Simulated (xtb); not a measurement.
xtb input (GFN2-xTB):

```bash
xtb mol.xyz --gfn 2 --sp --chrg 0 --uhf 0
```
mol.xyz:
```
6

O     -1.15161499    -0.07022744     0.13970715
H     -0.08967288    -0.05079669    -0.00592283
H     -1.49646346     0.62980952     0.72351125
H     -1.54047564    -0.93729943     0.35255106
O      1.31227691     0.15945957    -0.17069134
H      1.84131658    -0.35557039    -0.82226602
```

Output:

```
           -------------------------------------------------
          |                Calculation Setup                |
           -------------------------------------------------

molecular fragmentation (1/2 indicates fragments):
111122
# atoms in fragment 1/2:     4     2
 fragment masses (1/2) :       19.02       17.01
CMA distance (Bohr)    :   4.754
constraining FC (au)   :  0.0500

           -------------------------------------------------
          |                 G F N 2 - x T B                 |
           -------------------------------------------------

        Reference                      10.1021/acs.jctc.8b01176
      * Hamiltonian:
        H0-scaling (s, p, d)           1.850000    2.230000    2.230000
        zeta-weighting                 0.500000
      * Dispersion:
        s8                             2.700000
        a1                             0.520000
        a2                             5.000000
        s9                             5.000000
      * Repulsion:
        kExp                           1.500000    1.000000
        rExp                           1.000000
      * Coulomb:
        alpha                          2.000000
        third order                    shell-resolved
        anisotropic                    true
        a3                             3.000000
        a5                             4.000000
        cn-shift                       1.200000
        cn-exp                         4.000000
        max-rad                        5.000000

          ...................................................
          :                      SETUP                      :
          :.................................................:
          :  # basis functions                  12          :
          :  # atomic orbitals                  12          :
          :  # shells                            8          :
          :  # electrons                        16          :
          :  max. iterations                   250          :
          :  Hamiltonian                  GFN2-xTB          :
          :  restarted?                      false          :
          :  GBSA solvation                  false          :
          :  PC potential                    false          :
          :  electronic temp.          300.0000000     K    :
          :  accuracy                    1.0000000          :
          :  -> integral cutoff          0.2500000E+02      :
          :  -> integral neglect         0.1000000E-07      :
          :  -> SCF convergence          0.1000000E-05 Eh   :
          :  -> wf. convergence          0.1000000E-03 e    :
          :  Broyden damping             0.4000000          :
          :  net charge                          0          :
          :  unpaired electrons                  0          :
          ...................................................

 iter      E             dE          RMSdq      gap      omega  full diag
   1    -10.0711932 -0.100712E+02  0.486E+00   11.05       0.0  T
   2    -10.0991482 -0.279550E-01  0.260E+00    7.99       1.0  T
   3    -10.1045902 -0.544205E-02  0.886E-01    5.52       1.0  T
   4    -10.1050558 -0.465546E-03  0.285E-01    5.94       1.0  T
   5    -10.1051384 -0.826466E-04  0.730E-02    5.68       1.0  T
   6    -10.1051478 -0.935547E-05  0.217E-02    5.78       1.9  T
   7    -10.1051486 -0.829269E-06  0.451E-03    5.76       9.0  T
   8    -10.1051486 -0.125191E-07  0.199E-03    5.76      20.5  T
   9    -10.1051486 -0.178947E-08  0.259E-04    5.76     157.6  T
  10    -10.1051486 -0.942197E-10  0.492E-05    5.76     829.5  T

   *** convergence criteria satisfied after 10 iterations ***

         #    Occupation            Energy/Eh            Energy/eV
      -------------------------------------------------------------
         1        2.0000           -0.7830294             -21.3073
         2        2.0000           -0.6703463             -18.2411
         3        2.0000           -0.6496713             -17.6785
         4        2.0000           -0.5785256             -15.7425
         5        2.0000           -0.5303829             -14.4325
         6        2.0000           -0.4037339             -10.9862
         7        2.0000           -0.3131362              -8.5209
         8        2.0000           -0.2884307              -7.8486 (HOMO)
         9                         -0.0766205              -2.0850 (LUMO)
        10                          0.1600787               4.3560
        11                          0.1694256               4.6103
        12                          0.3180231               8.6538
      -------------------------------------------------------------
                  HL-Gap            0.2118102 Eh            5.7636 eV
             Fermi-level           -0.1825256 Eh           -4.9668 eV

 SCC (total)                   0 d,  0 h,  0 min,  0.001 sec
 SCC setup                      ...        0 min,  0.000 sec (  4.888%)
 Dispersion                     ...        0 min,  0.000 sec (  1.766%)
 classical contributions        ...        0 min,  0.000 sec (  0.998%)
 integral evaluation            ...        0 min,  0.000 sec ( 10.989%)
 iterations                     ...        0 min,  0.001 sec ( 60.812%)
 molecular gradient             ...        0 min,  0.000 sec ( 17.189%)
 printout                       ...        0 min,  0.000 sec (  2.985%)

         :::::::::::::::::::::::::::::::::::::::::::::::::::::
         ::                     SUMMARY                     ::
         :::::::::::::::::::::::::::::::::::::::::::::::::::::
         :: total energy             -10.055711016811 Eh    ::
         :: gradient norm              0.154008032880 Eh/a0 ::
         :: HOMO-LUMO gap              5.763648489873 eV    ::
         ::.................................................::
         :: SCC energy               -10.105148603714 Eh    ::
         :: -> isotropic ES            0.126847680713 Eh    ::
         :: -> anisotropic ES         -0.002453278483 Eh    ::
         :: -> anisotropic XC         -0.000816031360 Eh    ::
         :: -> dispersion             -0.000849478082 Eh    ::
         :: repulsion energy           0.049437586903 Eh    ::
         :: add. restraining           0.000000000000 Eh    ::
         :: total charge              -0.000000000000 e     ::
         :::::::::::::::::::::::::::::::::::::::::::::::::::::

           -------------------------------------------------
          |                Property Printout                |
           -------------------------------------------------

    * Orbital Energies and Occupations

         #    Occupation            Energy/Eh            Energy/eV
      -------------------------------------------------------------
         1        2.0000           -0.7830294             -21.3073
         2        2.0000           -0.6703463             -18.2411
         3        2.0000           -0.6496713             -17.6785
         4        2.0000           -0.5785256             -15.7425
         5        2.0000           -0.5303829             -14.4325
         6        2.0000           -0.4037339             -10.9862
         7        2.0000           -0.3131362              -8.5209
         8        2.0000           -0.2884307              -7.8486 (HOMO)
         9                         -0.0766205              -2.0850 (LUMO)
        10                          0.1600787               4.3560
        11                          0.1694256               4.6103
        12                          0.3180231               8.6538
      -------------------------------------------------------------
                  HL-Gap            0.2118102 Eh            5.7636 eV
             Fermi-level           -0.1825256 Eh           -4.9668 eV
Note: The following floating-point exceptions are signalling: IEEE_DENORMAL
normal termination of xtb

     #   Z          covCN         q      C6AA      α(0)
     1   8 O        2.375    -0.399    20.775     6.156
     2   1 H        0.840     0.385     0.509     1.118
     3   1 H        0.804     0.358     0.571     1.187
     4   1 H        0.804     0.349     0.591     1.208
     5   8 O        0.875    -0.857    33.342     7.742
     6   1 H        0.802     0.164     1.323     1.807

 Mol. C6AA /au·bohr⁶  :        186.915465
 Mol. C8AA /au·bohr⁸  :       3365.848955
 Mol. α(0) /au        :         19.218180

Wiberg/Mayer (AO) data.
largest (>0.10) Wiberg bond orders for each atom

 ---------------------------------------------------------------------------
     #   Z sym  total        # sym  WBO       # sym  WBO       # sym  WBO
 ---------------------------------------------------------------------------
     1   8 O    2.275 --     4 H    0.858     3 H    0.854     2 H    0.466
     2   1 H    0.852 --     1 O    0.466     5 O    0.382
     3   1 H    0.872 --     1 O    0.854
     4   1 H    0.878 --     1 O    0.858
     5   8 O    1.483 --     6 H    0.967     2 H    0.382
     6   1 H    0.973 --     5 O    0.967
 ---------------------------------------------------------------------------

Topologies differ in total number of bonds
Writing topology from bond orders to xtbtopo.mol

molecular dipole:
                 x           y           z       tot (Debye)
 q only:       -2.776      -0.545       0.633
   full:       -2.775      -0.724       0.650       7.475
molecular quadrupole (traceless):
                xx          xy          yy          xz          yz          zz
 q only:       -0.691      -0.808       0.713      -3.048       0.659      -0.023
  q+dip:        0.073      -1.221       0.324      -4.718       0.867      -0.398
   full:        0.062      -1.242       0.389      -4.895       1.097      -0.451

           -------------------------------------------------
          | TOTAL ENERGY              -10.055711016811 Eh   |
          | GRADIENT NORM               0.154008032880 Eh/α |
          | HOMO-LUMO GAP               5.763648489873 eV   |
           -------------------------------------------------

------------------------------------------------------------------------
------------------------------------------------------------------------
 total:
 SCF:
```

This state (charge 0, singlet) is run at the relaxed geometry of the species with charge 1 and multiplicity 2.
